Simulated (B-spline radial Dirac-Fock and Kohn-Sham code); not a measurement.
Auger decay of the N5 hole in Cm³⁺

System: Cm³⁺, [Rn] 5f7, inside a Watson sphere of charge -3 and radius 2.2 Å (a model of the Madelung potential; inside it an electron's potential energy is raised by 19.6 eV).

Input of the calculation (task.json; shells as n, l, electrons):

```json
{"items": [{
  "Z": 96,
  "q": 3,
  "cfg": [[1, 0, 2], [2, 0, 2], [2, 1, 6], [3, 0, 2], [3, 1, 6], [3, 2, 10], [4, 0, 2], [4, 1, 6], [4, 2, 10], [4, 3, 14], [5, 0, 2], [5, 1, 6], [5, 2, 10], [5, 3, 7], [6, 0, 2], [6, 1, 6]],
  "A": 247,
  "rrms": 5.8153,
  "watson": [-3, 2.2],
  "do": ["binding", "quiet", "decay"],
  "holes": ["K", "L1", "L2", "L3", "M1", "M2", "M3", "M4", "M5", "N1", "N2", "N3", "N4", "N5", "N6", "N7"]
}]}
```

Run with: `python xray_run.py task.json out`

Calculated with an atomic code on a B-spline grid, using one-electron (LDA, Dirac) transition rates at Dirac-Fock energies. Kinetic energies are configuration averages from the vacuum level; the two-hole energies are estimated from single-hole states.

```csv
transition,kinetic energy (eV),width (meV),share (%)
N5-N6O2,27.58,57.8,0.9
N5-N7O2,41.30,934,14.6
N5-N6O3,101.8,109,1.7
N5-N7O3,115.9,826,12.9
N5-N6O5,227.4,741,11.6
N5-N7O4,230.0,807,12.6
N5-N7O5,241.6,1430,22.3
N5-N7P1,311.0,169,2.6
N5-O1O5,328.2,94.3,1.5
N5-N7P2,336.6,150,2.3
N5-N7P3,350.6,125,1.9
N5-N7O7,363.7,59.4,0.9
N5-O2O5,402.8,85.5,1.3
N5-O3O5,477.3,112,1.8
N5-O4O5,588.8,113,1.8
N5-O5O5,600.2,126,2.0
```

Coster-Kronig rates are the weakest part of this model and often come out 1.5 to 2.5 times too large. The listed channels hold 93 % of the non-radiative rate. Summed by principal shells, of 6.41 eV in all: NNO 78.9 %, NOO 12.5 %, NNP 7.5 %, NOP 1.0 %.
